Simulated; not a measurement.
The numbers below are computed, except where a source is named.
Species: Pa XVIII. Configuration: [Xe] 4f14 5d6 (the NIST ground configuration). Code: a radial shooting solver on a logarithmic mesh with Libxc functionals. Model: non-relativistic Kohn-Sham, LDA (Slater exchange, Perdew-Wang correlation), spin-unpolarised, spherical densities, point nucleus; relativity is left out, which matters for an element this heavy.

Radial electron density D(r) = 4 pi r^2 rho(r):

```
   r/bohr * D(r) (the largest magnitude, 169, reaches the edge; | marks zero)
 0.001611 |   *
 0.001845 |    *
 0.002114 |      *
 0.002422 |       *
 0.002753 |         *
 0.003154 |           *
 0.003613 |              *
  0.00414 |                 *
 0.004705 |                    *
  0.00539 |                       *
 0.006176 |                           *
 0.007075 |                              *
 0.008106 |                                 *
 0.009213 |                                   *
  0.01056 |                                     *
  0.01209 |                                     *
  0.01385 |                                     *
  0.01575 |                                    *
  0.01804 |                                   *
  0.02067 |                                   *
  0.02368 |                                   *
  0.02713 |                                     *
  0.03083 |                                         *
  0.03533 |                                             *
  0.04047 |                                                  *
  0.04637 |                                                     *
   0.0527 |                                                      *
  0.06038 |                                                    *
  0.06917 |                                                 *
  0.07925 |                                              *
   0.0908 |                                              *
   0.1032 |                                                *
   0.1182 |                                                    *
   0.1355 |                                                    *
   0.1552 |                                                *
   0.1764 |                                         *
   0.2021 |                                   *
   0.2315 |                                 *
   0.2652 |                                    *
   0.3039 |                                      *
   0.3454 |                                    *
   0.3957 |                             *
   0.4533 |                    *
   0.5194 |              *
   0.5903 |           *
   0.6763 |         *
   0.7748 |        *
   0.8877 |      *
    1.017 |   *
    1.156 | *
    1.324 |*
    1.517 *
    1.738 *
    1.976 *
    2.263 *
    2.593 *
```

D(r) has 4 maxima, at r = 0.0125, 0.0510, 0.128, 0.309 bohr, and minima at 0.0212, 0.0852, 0.226 bohr, inside which lie 1.91, 11.43, 30.88 electrons.

Cost: the run behind this needed 0.11 s (wall time) on one thread (processor not recorded).
